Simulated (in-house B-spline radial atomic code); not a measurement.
Atomic self-consistent-field run: the actinium ion Ac⁴²⁺. Computed with an all-electron radial atomic-structure program (B-spline basis): Dirac-Hartree-Fock, average of the jj configuration, Fermi nucleus of rms radius 5.66974 fm.

In the input, a minus or plus after the letter marks the j = l - 1/2 or j = l + 1/2 subshell.

Command:
```bash
python run_scf.py task.json out
```
Settings (nuclear radius in fm, mass in u):
```
Z                89
configuration    1s2 2s2 2p6 3s2 3p6 3d10 4s2 4p6 4d10 4f-1
hamiltonian      dirac
method           hf
spin_polarised   False
nucleus          fermi
rms_radius       5.66974
atomic_mass      227.02775
speed_of_light   137.035999084
```

Output (hartree, bohr):
```
 radial grid: 57 intervals, B-splines of order 8, outer radius 2.4356 bohr

 iter        energy (Eh)    residual
    1      -24579.559331    8.25e+00
    2      -24681.124740    1.08e+00
    3      -24684.279090    4.28e-01
    4      -24684.797542    1.73e-01
    5      -24684.895856    3.29e-02
    6      -24684.899530    5.16e-04
    7      -24684.899530    1.53e-05
    8      -24684.899530    2.16e-07

 total energy                    -24684.89953
 kinetic                           29885.0681
 electron-nucleus                 -60055.3987
 electron-electron                  5485.4311

 first-order corrections (not in the total)
   Gaunt                            36.7292
   retardation                      -3.8520
   frequency dependence             -0.8536
   self-energy                      29.3815
   Uehling                          -6.9727
   Wichmann-Kroll                    0.3569
   recoil                            0.0355

 orbital      occ     eigenvalue          <r>       <r^2>       <1/r>       r_max    small
 1s1/2      2.000     -4017.6112    0.0143322 0.000287323      115.58    0.008619  1.18e-01
 2s1/2      2.000      -801.8814    0.0594349  0.00425434     29.0261     0.05102  2.76e-02
 2p1/2      2.000      -773.7361     0.048401  0.00295954     28.9366     0.03678  2.77e-02
 2p3/2      4.000      -654.1961    0.0581797  0.00412529     21.9174     0.04529  2.37e-02
 3s1/2      2.000      -251.9887     0.153544   0.0271113     10.6788      0.1434  9.56e-03
 3p1/2      2.000      -239.4024     0.144615   0.0244675     10.5698      0.1331  9.49e-03
 3p3/2      4.000      -211.3581     0.161575   0.0303182     8.74117      0.1498  8.39e-03
 3d3/2      4.000      -191.5466     0.139709   0.0228349     8.60864      0.1157  8.21e-03
 3d5/2      6.000      -185.7264     0.144678    0.024355     8.23048      0.1201  7.93e-03
 4s1/2      2.000      -107.0687     0.319188    0.114778     4.84757      0.3109  3.84e-03
 4p1/2      2.000      -101.3888     0.315812     0.11321     4.75898      0.3062  3.76e-03
 4p3/2      4.000       -92.8739     0.342614    0.132909     4.15625      0.3342  3.41e-03
 4d3/2      4.000       -83.8058     0.332794    0.126817     4.01285      0.3188  3.23e-03
 4d5/2      6.000       -81.9958     0.340786    0.132736      3.8778      0.3268  3.13e-03
 4f5/2      1.000       -71.8583     0.312191     0.11072      3.7001      0.2677  2.87e-03
```


For the Dirac Hamiltonian the kinetic term is c α·p + (β - 1)c².

The calculation behind this took 0.67 s on one thread (processor not recorded).
